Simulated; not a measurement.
The same redistribution along the group B, Al, In.

Calculated with an electronic-structure code (gas phase, PBE0-D4/def2-TZVP geometries, no zero-point term in ΔE). CCSD(T)/CBS adds triple-zeta CCSD(T) − MP2 to the extrapolated MP2 energy (def2 sets, frozen cores). This one scheme is used for every species. DFT in def2-TZVPP. Elements past krypton have def2 core potentials. For In, Se, Sn outer-core shells are correlated without core-valence functions, which leaves a few kJ/mol of doubt a bond. Scalar relativity is left out up to krypton. Each species was taken in one conformer, which may not be the lowest.

```csv
reaction,B97M-V (kJ/mol),B2PLYP (kJ/mol),revPBE-D4 (kJ/mol),PBE-D4 (kJ/mol)
`FB[SeH]` + `C[NH][SnH3]` → `[SeH][SnH3]` + `CNBF`,-158,-164,-153,-160
`[F][AlH][SeH]` + `C[NH][SnH3]` → `[SeH][SnH3]` + `C[NH][AlH][F]`,-63,-67,-59,-62
`[F][InH][SeH]` + `C[NH][SnH3]` → `[SeH][SnH3]` + `C[NH][InH][F]`,15,9,11,9
```

Problem. Give the CCSD(T)/CBS values in the same order. (An estimate is asked.)

Solution. Computed: -160, -62, 6 kJ/mol.

Largest T1 diagnostic: 0.016, for `C[NH][InH][F]`.

Wall-clock times of runs on species here (5 to 10 atoms): revPBE-D4/def2-TZVPP single point (8 runs), 0.9 to 2.2 s each; PBE0-D4/def2-TZVP vibrational analysis (8 runs), 35 s to 2.2 min each. They ran on 2 to 4 threads of AMD EPYC 7R13 (where recorded). Some hosts were shared, so the times are rough. The program was a development build.
